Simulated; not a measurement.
Two members of one family (C6H12 nanocrystal and its variants), computed with an electronic-structure code in the gas phase. The two geometries come from different levels. Binding counts from free atoms in the multiplicity of their measured ground term, without zero-point energy. The structures are stationary points that may keep the symmetry of their start.

First: C6H12, rod (singlet, charge 0, PBE0-D4/def2-SVP geometry).

| atom | x (Å) | y (Å) | z (Å) |
| --- | --- | --- | --- |
| C1 | 0.340 | 0.284 | -1.406 |
| C2 | -0.835 | 0.984 | 0.714 |
| C3 | 0.965 | -0.782 | 0.794 |
| C4 | 0.834 | -0.984 | -0.714 |
| C5 | -0.341 | -0.284 | 1.406 |
| C6 | -0.964 | 0.782 | -0.794 |
| H7 | 0.215 | 0.107 | -2.487 |
| H8 | 1.110 | 1.071 | -1.308 |
| H9 | -1.798 | 1.305 | 1.143 |
| H10 | -0.119 | 1.804 | 0.909 |
| H11 | 1.285 | -1.719 | 1.280 |
| H12 | 1.762 | -0.043 | 0.991 |
| H13 | 0.119 | -1.804 | -0.908 |
| H14 | 1.797 | -1.306 | -1.142 |
| H15 | -1.110 | -1.072 | 1.309 |
| H16 | -0.216 | -0.107 | 2.488 |
| H17 | -1.763 | 0.044 | -0.992 |
| H18 | -1.284 | 1.719 | -1.280 |

```csv
level,HOMO (eV),LUMO (eV),gap (eV),binding per atom (eV)
PBE-D4/def2-SVP,-6.97,0.89,7.86,4.37
r2SCAN-D4/def2-TZVP,-7.24,1.11,8.36,4.25
B3LYP-D4/6-31G,-7.97,2.34,10.31,4.20
PBE0-D4/def2-SVP,-8.34,1.74,10.09,4.34
PBE0-D4/def2-TZVPD,-8.31,0.42,8.73,4.29
```

Second: C4H12AlP, rod, Al and P 2.5 Å apart at the start (singlet, charge 0, PBE-D4/def2-SVP geometry).

```tsv
atom	x (Å)	y (Å)	z (Å)
Al1	0.8898	-1.5679	0.5857
C2	-1.3763	0.4063	0.8220
P3	0.1566	0.4423	-1.5699
C4	1.6250	-0.2730	-0.9358
C5	-0.8335	1.3144	-0.2994
C6	-0.2840	-0.2962	1.6413
H7	2.1815	-2.1678	1.3516
H8	-0.0362	-2.6001	-0.2831
H9	-2.0327	1.0592	1.4450
H10	-2.0571	-0.3455	0.3631
H11	0.2314	1.3793	-2.6620
H12	-0.6683	-0.5790	-2.1201
H13	2.2677	0.5187	-0.4997
H14	2.1678	-0.8305	-1.7254
H15	-0.1560	2.0951	0.1132
H16	-1.6435	1.8437	-0.8460
H17	0.3402	0.4703	2.1586
H18	-0.7725	-0.8695	2.4608
```

Question: What does the change do? Estimate second minus first.

Answer: 
```tsv
level	Δ HOMO (eV)	Δ LUMO (eV)	Δ gap (eV)	Δ binding per atom (eV)
PBE-D4/def2-SVP	1.82	-1.68	-3.50	-0.65
r2SCAN-D4/def2-TZVP	1.75	-1.80	-3.55	-0.59
B3LYP-D4/6-31G	1.97	-2.12	-4.08	-0.70
PBE0-D4/def2-SVP	1.95	-1.67	-3.63	-0.65
PBE0-D4/def2-TZVPD	1.85	-0.96	-2.81	-0.62
```

Timing: 16 timed runs behind this (inputs of 18 atoms) took 1.4 s to 2.8 min of wall time each (median 5.3 s), on 4 threads of Arm Neoverse V1 or Arm Neoverse V2. Of these: B3LYP-D4/6-31G single point (2 runs), 1.4 s each; PBE-D4/def2-SVP single point (2 runs), 1.6 s each; PBE0-D4/def2-TZVP single point (2 runs), 3.9 to 4.7 s each; r2SCAN-D4/def2-TZVP single point (2 runs), 6 to 7 s each; PBE-D4/def2-SVP relaxation, 16 s; PBE0-D4/def2-TZVPD single point (4 runs), 6.5 s to 2.8 min each. Launch command: `dft run in.yaml --threads 4 --pin off --events-out ev --progress --plain --max-ram 4787MiB`. This isn't a like-for-like benchmark. The hosts were shared, so the times are rough. The program was a development build.
